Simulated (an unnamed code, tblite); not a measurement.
Removing an electron: [W(OAc)(CO)5]- (C7H3O7W⁻). The state is a singlet with charge -1. Geometry: PBE-D4/def2-SVP. The unnamed code, gas phase; energy differences of separate SCF runs; the oxidised species was run as a doublet alone.

```xyz
18

W     0.052   -0.118   -1.185
O    -0.436    0.681    0.818
C    -0.031    0.063    1.883
C    -0.433    0.771    3.186
O     0.627   -0.988    1.921
H    -0.192    0.139    4.061
H    -1.515    1.015    3.176
H     0.112    1.734    3.268
C     0.478   -0.818   -3.001
O     0.739   -1.247   -4.068
C     0.560    1.759   -1.837
O     0.852    2.806   -2.273
C    -0.433   -2.045   -0.586
O    -0.697   -3.153   -0.338
C    -1.870    0.227   -1.814
O    -2.946    0.412   -2.236
C     2.008   -0.502   -0.607
O     3.125   -0.736   -0.370
```

In the def2 sets W takes a core potential; there is no spin–orbit coupling. The xTB rows come from tblite. HOMO above LUMO, or a gap near zero within one spin, warns that the state may not be the lowest or that an electron is smeared out.

```tsv
level	−HOMO (eV)	vertical IE (eV)	−LUMO (eV)	HOMO–LUMO gap (eV)
GFN1-xTB	7.72	10.16	5.18	2.54
GFN2-xTB	6.05	8.46	4.11	1.94
PBE0-D4/def2-SVP	2.15	3.72	-1.95	4.10
```

Question: Estimate the rows for PBE-D4/def2-SVP, r2SCAN-D4/def2-SVP.

Answer: 
```
             level  −HOMO (eV)  vertical IE (eV)  −LUMO (eV)  HOMO–LUMO gap (eV)                                  remarks
   PBE-D4/def2-SVP        1.21              3.61       -1.29                2.50  gap within one spin near zero (doublet)
r2SCAN-D4/def2-SVP        1.48              3.76       -1.25                2.73                                        –
```

  Raw xTB energy differences between charge states are shifted by several eV; the methods need an empirical correction for them.

Wall times with 18 atoms in the input: PBE-D4/def2-SVP single point in the unnamed code (2 runs), 2.6 to 15 s each on 4 threads; PBE0-D4/def2-SVP single point in the unnamed code (2 runs), 4.8 to 17 s each on 4 threads; r2SCAN-D4/def2-SVP single point in the unnamed code (2 runs), 5.5 to 19 s each on 4 threads. They ran on Intel Xeon 6975P-C. Each time covers all that its run computed. The hosts were shared with other jobs. The unnamed code was a development build.
